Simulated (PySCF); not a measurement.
**Cm(74+): ionisation energy**

Cm(74+) [Ar] 3d4 [3d3/2^4, M_J = 0] → Cm(75+) [Ar] 3d3 [3d3/2^3, M_J = 3/2], as a difference of total energies. All numbers are calculated (PySCF 2.14, the two-component X2C-1e Hamiltonian, in an even-tempered Gaussian basis (15 s from 28 bohr⁻², ratio 2.8; 13 p from 37 bohr⁻², ratio 2.8; 8 d from 37 bohr⁻², ratio 2.8; 3 f from 120 bohr⁻², ratio 3)). Correlated levels: [Ne] frozen; the 72 highest virtual spinors dropped. "Screened" scales the spin-orbit matrix elements by Boettger's factors to mimic the two-electron term; Breit and QED terms are absent.

```json
{"method": "GHF (spin-free)", "ionisation energy (eV)": "9500.9"}
{"method": "GMP2 (spin-free)", "ionisation energy (eV)": "9501.0"}
{"method": "GHF (screened spin-orbit)", "ionisation energy (eV)": "9635.2"}
{"method": "GMP2 (screened spin-orbit)", "ionisation energy (eV)": "9636.1"}
```

Breit and QED terms and the two-electron picture change are absent.

The spin-free rows relax to the high-spin LS determinant and lack the spin-orbit shift.

The labels give the starting determinants; with spin-orbit coupling the two ends relaxed to ⟨J²⟩ = 0.00, ⟨L²⟩ = 2.60, ⟨S²⟩ = 2.60 and ⟨J²⟩ = 3.75, ⟨L²⟩ = 7.54, ⟨S²⟩ = 2.17.

For comparison: 9630 ± 90 eV (theoretical estimate listed by NIST; NIST Atomic Spectra Database, ionization energies).
